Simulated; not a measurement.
**What a proton shuttle does**

C₂H₇AlO ([CH3][Al]([CH3])[OH]) + HF → CH₄AlFO ([CH3][Al]([OH])[F]) + CH₄ (links in brackets), a four-centre ligand exchange, has a barrier of 0.164 eV above its start structure and a step energy of -1.884 eV. One HF is now added to the ring of the saddle, taking the hydrogen and handing on one of its own. Gas-phase electronic energies, without zero-point energy, by CCSD(T) at an estimated basis limit (MP2 extrapolated from triple and quadruple zeta, plus CCSD(T) − MP2 in triple zeta); the program, def2-TZVPP and QZVPP, frozen cores, on PBE0-D4/def2-TZVP structures. Extrapolation: Hartree–Fock as exp(−7.88 √X), correlation as X^−2.97. Each barrier counts from its own start structure, which holds all the molecules, is reached by relaxing down from the saddle and may not be the deepest complex; no counterpoise correction.

Problem. What are the barrier and the step energy with the shuttle? (To be estimated.)

Solution. By the calculation: Barrier 0.144 eV, 0.020 eV lower than without; step energy -1.716 eV, both from the start structure. Counted from all the molecules apart, the saddle lies at -0.646 eV with the shuttle and at -0.122 eV without; the start well goes from -0.286 to -0.790 eV. At the saddle the angle at each passing proton is F–H···C 148° without the shuttle, against F–H···F 157° and F–H···C 170° with it. Bringing in the extra molecule costs entropy, which these electronic energies leave out.

No T1 diagnostic of these runs exceeds 0.012.

For scale, one of the runs: CCSD(T)/def2-TZVPP, 323 basis functions, launched by `dft run in.yaml --threads 4 --pin off --events-out ev --progress --plain --max-ram 46080MiB --backend cuda --devices 0, --max-vram 37GiB`. The run took 8 s on 4 CPU threads of an AMD EPYC 7R13 and a share of one NVIDIA H100 (shared host), with 0.87 GiB of host memory at its peak.
